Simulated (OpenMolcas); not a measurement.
A run on neutral actinium.

```json
{"Program": "OpenMolcas 26.06", "Method": "XMS-CASPT2, IPEA 0.5 Eh, no level shift (closed shells correlated: 6s 6p)", "Basis": "ANO-RCC-VQZP [10s9p7d5f3g2h]", "Scalar Hamiltonian": "DKH4, point nucleus", "Active space": "3 electrons in 5 orbitals (6d)", "State averaging": "2S+1 = 2 even, 40 roots; 2S+1 = 4 even, 10 roots kept (CI in the orbitals of an earlier block)", "Spin-orbit coupling": "state interaction with AMFI integrals over the reference wave functions, term energies averaged over their components"}
```

First CASPT2 step and the start of its output:

```
&CASPT2
XMultistate=40 1 2 3 4 5 6 7 8 9 10 11 12 13 14 15 16 17 18 19 20 21 22
23 24 25 26 27 28 29 30 31 32 33 34 35 36 37 38 39 40
Frozen=20 19
IPEA=0.5
MaxIter=60
WThr=0.0 0.3 0.05
PrWF=0.5
NoMix
```

```
--- CASPT2 ---
Orbital specifications:
      -----------------------

      Symmetry species                           1   2
                                                ag  au
      Frozen orbitals                           20  19
      Inactive orbitals                          1   3
      Active orbitals                            5   0
      Secondary orbitals                        46  62
      Deleted orbitals                           0   0
      Number of basis functions                 72  84
Type of calculation                        XMS-CASPT2
      Fock operator                              state-average
      IPEA shift                                 0.50
      Real shift                                 0.00
      Imaginary shift                            0.00
      The input orbitals will be transformed to quasi-canonical
      The input states will be rotated to diagonalize the Fock operator
Reference energy:      -25711.9604502201
      E2 (Non-variational):      -0.3104295700
      E2 (Variational):          -0.3104295454
      Total energy:          -25712.2708797655
      Residual norm:              0.0000003669
      Reference weight:           0.06723
      Contributions to the CASPT2 correlation energy
      Active & Virtual Only:         -0.0879147675
      One Inactive Excited:          -0.0791983411
      Two Inactive Excited:          -0.1433164614
Reference energy:      -25711.9604502201
      E2 (Non-variational):      -0.2303796664
      E2 (Variational):          -0.2303797179
      Total energy:          -25712.1908299380
      Residual norm:              0.0000005831
      Reference weight:           0.13994
      Contributions to the CASPT2 correlation energy
      Active & Virtual Only:         -0.0104863248
...
```

Over all roots the printed reference weights run from 0.00 to 0.90, and roots that are degenerate in the reference spread by up to 75000 cm-1.

Task: Did the run give usable levels, and if not, why?

Result: No. The equations converged, but the reference weight falls to 0.00 for at least one root against 0.90 for the best. A drop of that size marks an intruder state, so the energies of such roots and the levels built on them can't be trusted.

The OpenMolcas run behind this took 30 s of wall time on one thread of Arm Neoverse V2. Command: `OMP_NUM_THREADS=1 MOLCAS_MEM=2252 MOLCAS_PROJECT=a pymolcas a.inp > a.log`. The host was shared, so the time is rough.
